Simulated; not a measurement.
# What each rung costs, and what it gives

Saddle point of CH4NOSi, doublet (SiH₄O ([OH][SiH3]) + CN → SiH₃O ([O][SiH3]) + HCN ([CH][N]); bonds formed: H1–C4; bonds broken: H1–O2), PBE0-D4/def2-TZVP structure:

H1  (-0.274, -1.055, -0.727)
O2  (0.223, -1.087, 0.175)
Si3  (0.802, 0.329, 0.853)
C4  (-1.436, -0.391, -1.451)
N5  (-2.275, 0.131, -2.054)
H6  (-0.268, 1.042, 1.590)
H7  (1.397, 1.210, -0.179)
H8  (1.829, -0.179, 1.795)
(Å)

Barriers are electronic and count from the start structure reached by relaxing down the imaginary mode. Spin–orbit coupling is left out.

Basis: as named in each row; cores frozen in the correlated methods; orbitals are unrestricted. B3LYP uses VWN-RPA correlation. Extrapolation: Hartree–Fock as exp(−7.88 √X), correlation as X^−2.97.

Times are rough, for one single point on 4 threads of a shared host (Intel Xeon).

The estimate by CCSD(T) at an estimated basis limit (MP2 extrapolated from triple and quadruple zeta, plus CCSD(T) − MP2 in triple zeta) is 10.00 kcal/mol.

```
      method       basis  time (s)  barrier (kcal/mol)  method less estimate
          HF      STO-3G   under 1               10.35                  0.35
      PBE-D4      STO-3G         1               -3.59                -13.60
       SPW92    def2-SVP         2                0.06                 -9.94
    B3LYP-D4       6-31G         2                2.95                 -7.05
      PBE-D4    def2-SVP         3                0.98                 -9.02
     PBE0-D4    def2-SVP         4                5.90                 -4.11
       SPW92  def2-TZVPP         4                1.26                 -8.75
      PBE-D4  def2-TZVPP         7                2.05                 -7.96
     BLYP-D4  def2-TZVPP         7                2.45                 -7.55
     wB97M-V    def2-SVP         9                8.72                 -1.29
    B3LYP-D4  def2-TZVPP         9                5.89                 -4.11
   r2SCAN-D4  def2-TZVPP        10                4.39                 -5.62
     PBE0-D4  def2-TZVPP        10                6.50                 -3.50
    BHLYP-D4  def2-TZVPP        10               10.18                  0.17
  r2SCAN0-D4  def2-TZVPP        11                8.08                 -1.92
CAM-B3LYP-D4  def2-TZVPP        12                8.28                 -1.73
  RPA on PBE  def2-TZVPP        13                6.81                 -3.20
    PBE-QIDH  def2-TZVPP        14                9.87                 -0.13
     CCSD(T)    def2-SVP        17                9.37                 -0.63
      B97M-V  def2-TZVPP        17                5.22                 -4.78
     wB97X-V  def2-TZVPP        18                9.26                 -0.74
      B2PLYP  def2-TZVPP        19                7.57                 -2.43
     wB97M-V  def2-TZVPP        22                9.39                 -0.61
         MP2  def2-QZVPP       130               14.38                  4.38
     CCSD(T)  def2-TZVPP       230                9.33                 -0.68
```

All methods are single points on the PBE0-D4 structures; a negative value means that the method puts the saddle structure below the start.

T1 diagnostic: at most 0.051. ⟨S²⟩ of the unrestricted Hartree–Fock references: 0.76 to 1.10 (a pure state has 0.75). The T1 diagnostic is large here, which may signal multireference character or strong orbital relaxation, so CCSD(T) is less sure. The unrestricted reference is spin-contaminated, which hurts MP2 most.

Radical steps of this kind take place in plasma deposition and etching.

Labels in which every atom is bracketed show which atoms are joined, not bond orders.
